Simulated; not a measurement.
Task: The dubnium ion Db7+ is in [Rn] 5f12. Method: scalar-relativistic Kohn-Sham, PBE, spin-polarised, spherical densities, finite nucleus; Fermi nuclear charge, rms radius of each element as measured or else 0.836 A^(1/3) + 0.57 fm; computed with a radial shooting solver on a logarithmic mesh with Libxc functionals. Open shells are filled with parallel spins first. One electron is removed from 5f, 6s, 5d, 6p in turn, with full relaxation. Which removal costs least, and what does each cost?

Result: 5f 129.24 eV; 6p 131.74 eV; 6s 184.58 eV; 5d 290.86 eV. The 5f electron leaves first.

Time and hardware: 5 timed runs behind this needed 0.25 to 0.27 s of wall time each (median 0.27 s), on one thread (processor not recorded).
